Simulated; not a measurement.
# Energy profile

The step: C₂H₈Si (C[SiH2]C) + H₂O → C₂H₈OSi (C[SiH](C)O) + H₂; bonds formed: Si1–O7, H2–H6; bonds broken: Si1–H2, H6–O7 (atoms numbered as in the saddle structure below).

```
14
angstrom
Si -0.1104 0.1692 0.2070
H 1.5022 -0.3589 -0.3076
C -0.5583 -1.5439 0.7977
C -0.4708 0.6333 -1.5740
H -1.1004 1.0536 0.9339
H 1.7991 0.4653 0.4713
O 1.2448 1.0236 1.2424
H -1.6442 -1.6539 0.8571
H -0.1553 -1.6983 1.8023
H -0.1477 -2.3183 0.1479
H -1.5457 0.7715 -1.7208
H 0.0153 1.5839 -1.8172
H -0.0960 -0.1160 -2.2737
H 1.2674 1.9889 1.2337
```

Electronic energies by CCSD(T) at an estimated basis limit (MP2 extrapolated from triple and quadruple zeta, plus CCSD(T) − MP2 in triple zeta), on PBE0-D4/def2-TZVP structures; C$_{2}$H$_{10}$OSi, singlet; no counterpoise correction. Program: an electronic-structure code. Basis: def2-TZVPP and def2-QZVPP. Cores are frozen in the correlated methods. Extrapolation: Hartree–Fock as exp(−7.88 √X), correlation as X^−2.97.

Give the profile in kcal/mol, counted from the separated reactants. (Judge from chemistry; the value comes from the calculation.)

By the calculation:
```tsv
point	kcal/mol
separated: C$_{2}$H$_{8}$Si (linked as [CH3][SiH2][CH3]; Si1, H2, C3, C4, H5, H8, H9, H10, H11, H12, H13; singlet) + H$_{2}$O (H6, O7, H14; singlet)	0.00
start structure	-2.05
saddle	38.96
end structure	-19.20
separated: C$_{2}$H$_{8}$OSi (linked as [CH3][SiH]([CH3])[OH]; Si1, C3, C4, H5, O7, H8, H9, H10, H11, H12, H13, H14; singlet) + H$_{2}$ (H2, H6; singlet)	-18.40
```

No T1 diagnostic of these runs exceeds 0.011.

For scale, one of the runs: CCSD(T)/def2-TZVPP, 275 basis functions, launched by `dft run in.yaml --threads 8 --pin off --events-out ev --progress --plain --max-ram 19148MiB`. Time: 110 s of wall clock on 8 CPU threads of an Intel Xeon; the host was shared. Peak host memory: 7.5 GiB.
